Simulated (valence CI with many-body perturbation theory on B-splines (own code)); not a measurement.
Energy levels of Og IV

Calculated by relativistic CI+MBPT: five valence electrons over a frozen Dirac-Fock core [Rn] 5f14 6d10, radial functions for each j: 9 s, 9 p, 8 d, 6 f, 3 g, 1 h, with the one-electron correlation potential Σ1, the two-electron term Σ2, the three-electron term Σ3, Breit, model QED; selected CI, second order for the rest, scaled by the run's own slope (own B-spline code, finite nucleus).

No measured spectrum was set against this ion. As an estimate, levels hold to about 250 cm⁻¹ or 0.2 % of their energy and the worst to 1 %, as in measured heavy ions of charge 2 to 7. Among the levels kept, up to 290 cm⁻¹ of a level comes from second order outside the variational space, and about a tenth of that is noise between levels of different J, which matters for small intervals. The list stops below the first excitations out of the core. The start configuration was taken from a lighter ion of the sequence.

Levels 1 to 10 of 10, with energies above the lowest level, (7s^2 7p1/2^2 7p3/2) J=3/2. "Leading %" is the weight of the configuration and term that name the level; weights of strongly mixed levels are sums over their largest components and can fall short, so below about 35 % the name and the second component can differ from the true leading terms, or belong to a minority configuration. In the jj column 3d3/2^4 stands for four electrons in 3d with j = 3/2.

```
No.  Configuration  Term    J  E (cm⁻¹)  Leading %                 Leading jj     Second component
  1        7s2 7p3   2P°  3/2       0.0         46  7s^2 7p1/2^2 7p3/2 (98 %)     26 % 7s2 7p3 4S°
  2     7s2 7p2 8s    4P  1/2     84549         48     7s^2 7p1/2^2 8s (98 %)   29 % 7s2 7p2 8s 2S
  3        7s2 7p3   4S°  3/2     91494         54  7s^2 7p1/2 7p3/2^2 (97 %)     44 % 7s2 7p3 2D°
  4        7s2 7p3   2D°  5/2     96790         95  7s^2 7p1/2 7p3/2^2 (95 %)                     
  5     7s2 7p2 7d    2D  3/2     99315         39  7s^2 7p1/2^2 7d3/2 (98 %)   34 % 7s2 7p2 7d 4F
  6        7s2 7p3   2P°  1/2    105595         95  7s^2 7p1/2 7p3/2^2 (95 %)                     
  7     7s2 7p2 7d    2D  5/2    107700         32  7s^2 7p1/2^2 7d5/2 (97 %)   19 % 7s2 7p2 7d 4D
  8     7s2 7p2 8p   2P°  1/2    113755         44  7s^2 7p1/2^2 8p1/2 (96 %)  38 % 7s2 7p2 8p 4D°
  9     6f 7s2 7p2   2F°  5/2    122430         36  6f5/2 7s^2 7p1/2^2 (96 %)  32 % 6f 7s2 7p2 4G°
 10     6f 7s2 7p2   2F°  7/2    126497         33  6f7/2 7s^2 7p1/2^2 (98 %)  18 % 6f 7s2 7p2 4F°
```

The ionisation energy to 7s2 7p2 3P_0 of the next ion comes out as 32.926 eV. All 10 levels together are meant to be complete up to 134808 cm⁻¹.

Cost: the calculation behind this took 3 min on one thread of Arm Neoverse V1. The host was shared with other jobs, which can slow a run.
